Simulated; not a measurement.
Values are calculated unless marked as measured or tabulated.
All-electron atom: the barium ion Ba+ in [Xe] 6s1.

Code: a radial shooting solver on a logarithmic mesh with Libxc functionals. Model: scalar-relativistic Kohn-Sham, r2SCAN, spin-polarised, spherical densities, finite nucleus; open shells are filled with parallel spins first (spin-orbit coupling, left out, can overturn this in heavy ions); meta-GGA in the generalised Kohn-Sham scheme; Fermi nuclear charge, rms radius 4.8378 fm.

Energy parts (eV):
| part | energy |
|---|---|
| total | -221393.97 |
| kinetic | 233713.59 |
| electron-nucleus | -535344.46 |
| Hartree | 85622.70 |
| exchange-correlation | -5385.79 |

Orbitals (lengths in bohr, moments of r in powers of bohr; r(max) is where P^2 peaks; r(90%) holds 90 % of the orbital's charge):
1s up: occ. 1; eigenvalue (eV) -37326.13; r(max) 0.01642; <1/r> 60.69; r(90%) 0.0461; <r^2> 0.0008888
1s down: occ. 1; eigenvalue (eV) -37326.12; r(max) 0.01642; <1/r> 60.69; r(90%) 0.0461; <r^2> 0.0008888
2s up: occ. 1; eigenvalue (eV) -5923.103; r(max) 0.09283; <1/r> 13.97; r(90%) 0.170; <r^2> 0.01420
2s down: occ. 1; eigenvalue (eV) -5923.099; r(max) 0.09283; <1/r> 13.97; r(90%) 0.170; <r^2> 0.01420
2p up: occ. 3; eigenvalue (eV) -5308.756; r(max) 0.07464; <1/r> 13.27; r(90%) 0.157; <r^2> 0.01130
2p down: occ. 3; eigenvalue (eV) -5308.751; r(max) 0.07464; <1/r> 13.27; r(90%) 0.157; <r^2> 0.01130
3s up: occ. 1; eigenvalue (eV) -1261.966; r(max) 0.2659; <1/r> 5.059; r(90%) 0.428; <r^2> 0.09703
3s down: occ. 1; eigenvalue (eV) -1261.957; r(max) 0.2659; <1/r> 5.059; r(90%) 0.428; <r^2> 0.09703
3p up: occ. 3; eigenvalue (eV) -1063.821; r(max) 0.2603; <1/r> 4.792; r(90%) 0.434; <r^2> 0.09721
3p down: occ. 3; eigenvalue (eV) -1063.812; r(max) 0.2603; <1/r> 4.792; r(90%) 0.434; <r^2> 0.09721
3d up: occ. 5; eigenvalue (eV) -776.3684; r(max) 0.2154; <1/r> 4.534; r(90%) 0.417; <r^2> 0.08387
3d down: occ. 5; eigenvalue (eV) -776.3593; r(max) 0.2154; <1/r> 4.534; r(90%) 0.417; <r^2> 0.08387
4s up: occ. 1; eigenvalue (eV) -254.9979; r(max) 0.6252; <1/r> 2.077; r(90%) 0.968; <r^2> 0.5129
4s down: occ. 1; eigenvalue (eV) -254.9734; r(max) 0.6252; <1/r> 2.077; r(90%) 0.968; <r^2> 0.5128
4p up: occ. 3; eigenvalue (eV) -190.7174; r(max) 0.6535; <1/r> 1.915; r(90%) 1.04; <r^2> 0.5823
4p down: occ. 3; eigenvalue (eV) -190.6918; r(max) 0.6536; <1/r> 1.915; r(90%) 1.04; <r^2> 0.5822
4d up: occ. 5; eigenvalue (eV) -97.0759; r(max) 0.6950; <1/r> 1.652; r(90%) 1.21; <r^2> 0.7452
4d down: occ. 5; eigenvalue (eV) -97.0400; r(max) 0.6950; <1/r> 1.652; r(90%) 1.21; <r^2> 0.7448
5s up: occ. 1; eigenvalue (eV) -40.3397; r(max) 1.476; <1/r> 0.7988; r(90%) 2.37; <r^2> 3.042
5s down: occ. 1; eigenvalue (eV) -40.2694; r(max) 1.477; <1/r> 0.7975; r(90%) 2.37; <r^2> 3.049
5p up: occ. 3; eigenvalue (eV) -24.9573; r(max) 1.670; <1/r> 0.6787; r(90%) 2.80; <r^2> 4.167
5p down: occ. 3; eigenvalue (eV) -24.8768; r(max) 1.671; <1/r> 0.6807; r(90%) 2.78; <r^2> 4.105
6s up: occ. 1; eigenvalue (eV) -7.9290; r(max) 3.921; <1/r> 0.2863; r(90%) 6.22; <r^2> 21.18
5d up: occ. 0; eigenvalue (eV) -7.0230; r(max) 2.398; <1/r> 0.4101; r(90%) 5.01; <r^2> 11.95
6p up: occ. 0; eigenvalue (eV) -5.1450; r(max) 4.752; <1/r> 0.2384; r(90%) 7.47; <r^2> 30.58

The highest occupied level is 6s up at -7.929 eV. Summed over all electrons, <r^2> = 65.77 bohr^2, which gives a Langevin (diamagnetic) susceptibility term of -52.1 x 10^-6 cm^3/mol.

The calculation behind this took 0.22 s (wall time) on one thread (processor not recorded).
